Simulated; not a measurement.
Values are calculated unless marked as measured or tabulated.
Species: neutral curium. Configuration: [Rn] 5f7 6d1 7s2 (the NIST ground configuration). Code: a radial shooting solver on a logarithmic mesh with Libxc functionals. Model: scalar-relativistic Kohn-Sham, LDA (Slater exchange, VWN5 correlation), spin-polarised, spherical densities, finite nucleus; open shells are filled with parallel spins first (spin-orbit coupling, left out, can overturn this in heavy ions); Fermi nuclear charge, rms radius 5.8153 fm; hard spherical wall at 10 bohr.

Unscreened Slater integrals over Kohn-Sham orbitals (cm^-1). They are taken over the spin-up orbitals.

integral    value
F0(6d,6d)   66652
F2(6d,6d)   33661
F4(6d,6d)   21827
F0(6d,7s)   58162
G2(6d,7s)   23656
F0(6d,5f)   85472
F2(6d,5f)   25270
F4(6d,5f)   12973
G1(6d,5f)   14302
G3(6d,5f)   10463
G5(6d,5f)  7808.5
F0(6d,6p)   81890
F2(6d,6p)   35248
G1(6d,6p)   36326
G3(6d,6p)   22528
F0(7s,7s)   53436
F0(7s,5f)   67791
G3(7s,5f)  3754.4
F0(7s,6p)   65869
G1(7s,6p)  6306.6
F0(5f,5f)  164880
F2(5f,5f)   81225
F4(5f,5f)   52793
F6(5f,5f)   38672
F0(5f,6p)  132740
F2(5f,6p)   59013
G2(5f,6p)   39541
G4(5f,6p)   29024
F0(6p,6p)  118170
F2(6p,6p)   64372

Derived for the open shells (J is the average intra-shell exchange parameter used in DFT+U). 5f: F4/F2 = 0.650, F6/F2 = 0.476, J = (286 F2 + 195 F4 + 250 F6)/6435 = 6712 cm^-1. 6d: Racah B = F2/49 - 5 F4/441 = 439.5 cm^-1, C = 35 F4/441 = 1732 cm^-1, C/B = 3.94, F4/F2 = 0.648, J = (F2 + F4)/14 = 3963 cm^-1.

Timing: the run behind this took 0.37 s of wall time on one thread (processor not recorded).
